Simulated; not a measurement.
ClH3NSn, SMILES `[NH2][SnH][Cl]` radical. Total charge 0; spin multiplicity 2. Sn takes the def2 core potential.

```csv
atom,x (Å),y (Å),z (Å)
N1,-0.7473,-0.7609,0.0427
Sn2,0.7508,0.4917,-0.5285
Cl3,0.2628,2.3909,0.7716
H4,-1.6598,-0.3216,0.0743
H5,-0.8243,-1.6219,-0.4856
H6,2.2177,-0.1782,0.1255
```

(1) What are the harmonic wavenumbers in cm⁻¹ at PBE0-D4/def2-TZVP (finite differences of forces, unscaled)? (Best estimate.)

(2) Is this a minimum?

(3) Give the ideal-gas thermochemistry at 298.15 K and 1 bar (rigid rotor, harmonic oscillator; point group C1, symmetry number 1).

## Answers

(1) Computed: 120, 200, 353, 472, 485, 543, 621, 792, 1556, 1763, 3532, 3634.

(2) Yes, all 12 modes are real.

(3) Zero-point energy 84.2 kJ/mol; H(298) − E = 100.7 kJ/mol; entropy 326.0 J/(mol·K), of which translation 173.0, rotation 109.5, vibration 37.7, electronic 5.8; G(298) − E = 3.5 kJ/mol.

Wall times of runs on this molecule (6 atoms): PBE0-D4/def2-TZVP relaxation, 25 s; PBE0-D4/def2-TZVP vibrational analysis, 73 s. They ran on 2 threads (processor not recorded). The program was a development build.
